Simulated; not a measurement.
Rg, configuration [Hg] 5f14 6p5 6d10 7s2 (a chosen configuration; the ground configuration is not known). Method: scalar-relativistic Kohn-Sham, exchange-only LDA, spin-polarised, spherical densities, finite nucleus; open shells are filled with parallel spins first (spin-orbit coupling, left out, can overturn this in heavy ions); Fermi nuclear charge, rms radius 6.05 fm (estimated from 0.836 A^(1/3) + 0.57 fm); computed with a radial shooting solver on a logarithmic mesh with Libxc functionals.

Local quantities along the radius. ELF = 1/(1 + alpha^2) is the electron localisation function; alpha = (tau - tau_W)/tau_unif compares the Pauli kinetic energy density with that of the uniform gas (summed over spins); -r V(r) is the screened charge that the Kohn-Sham potential of spin up presents (atomic units); 4 pi r^2 rho is in e/bohr; r v_xc is r times the local exchange-correlation potential of spin up (hartree bohr). tau is taken from the large components.

r (bohr)	ELF	alpha	-r V(r)	4 pi r^2 rho	r v_xc
0.0005249	1.000	0.01133	110.5	32.70	-0.1093
0.0007172	1.000	0.01393	110.4	45.87	-0.1357
0.0009797	1.000	0.01773	110.1	63.02	-0.1674
0.001338	0.999	0.02356	109.8	84.37	-0.2047
0.001829	0.999	0.03307	109.3	109.3	-0.2476
0.002498	0.998	0.04985	108.7	135.5	-0.2952
0.003413	0.993	0.08231	107.9	158.8	-0.3453
0.004662	0.977	0.1519	106.9	172.9	-0.3942
0.00637	0.909	0.3159	105.5	172.4	-0.4370
0.008702	0.672	0.6982	103.8	158.7	-0.4717
0.01189	0.378	1.283	101.5	146.3	-0.5094
0.01624	0.374	1.294	98.65	158.1	-0.5801
0.02219	0.624	0.7766	95.06	199.5	-0.6956
0.03031	0.755	0.5697	90.61	231.6	-0.8111
0.04141	0.590	0.8333	85.23	210.9	-0.8723
0.05657	0.348	1.369	78.84	183.4	-0.9238
0.07729	0.580	0.8516	71.42	216.7	-1.084
0.1056	0.668	0.7054	63.08	219.4	-1.208
0.1442	0.349	1.365	54.07	160.4	-1.207
0.1971	0.585	0.8416	44.71	174.8	-1.379
0.2692	0.657	0.7230	35.59	147.2	-1.444
0.3649	0.293	1.555	27.43	77.19	-1.290
0.4985	0.611	0.7971	19.81	74.21	-1.413
0.681	0.563	0.8804	13.30	54.40	-1.412
0.9303	0.427	1.159	8.437	28.77	-1.283
1.271	0.507	0.9869	5.021	16.61	-1.197
1.736	0.504	0.9910	2.767	8.911	-1.069
2.372	0.465	1.073	1.467	3.940	-0.8920
3.241	0.326	1.439	0.7975	1.227	-0.6656
4.427	0.103	2.959	0.4338	0.2240	-0.4160
6.048	0.009	10.72	0.2052	0.01984	-0.2040
8.263	0.000	80.04	0.07283	0.0006831	-0.07280

On this mesh the ELF has minima near r = 0.014, 0.057, 0.14, 0.36, 0.93 bohr, which separate the shells, and maxima near 0.030 (0.75), 0.090 (0.68), 0.23 (0.70), 0.58 (0.65), 1.5 (0.52).

Run time: the run behind this took 0.39 s of wall time on one thread (processor not recorded).
